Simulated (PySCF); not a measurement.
## Removing the step error of a finite difference

System: CH$_{3}$BeClO (SMILES C[O][Be][Cl]), singlet, at a GFN2-xTB geometry (such geometries of metal compounds can be far from the true shape). Level: PBE/def2-SVP, polarisability run with PySCF. Sums are taken with unrounded values, so a last digit can differ.

Second differences of the energy in a field along z gave a polarisability along z of 44.882 bohr³ at step 0.02 and 46.603 bohr³ at step 0.05 (atomic units).

Task: Extrapolate to zero step.

Result: The leading error of a symmetric difference goes as h², so A(h) = A0 + c h². Then c = (46.603 - (44.882))/(0.05² - 0.02²) = 820 (atomic units) and A0 = 44.882 - c × 0.02² = 44.554 bohr³. The analytic value from the same program and level is 44.645 bohr³: the smaller step missed it by 0.236, the extrapolation by -0.091.
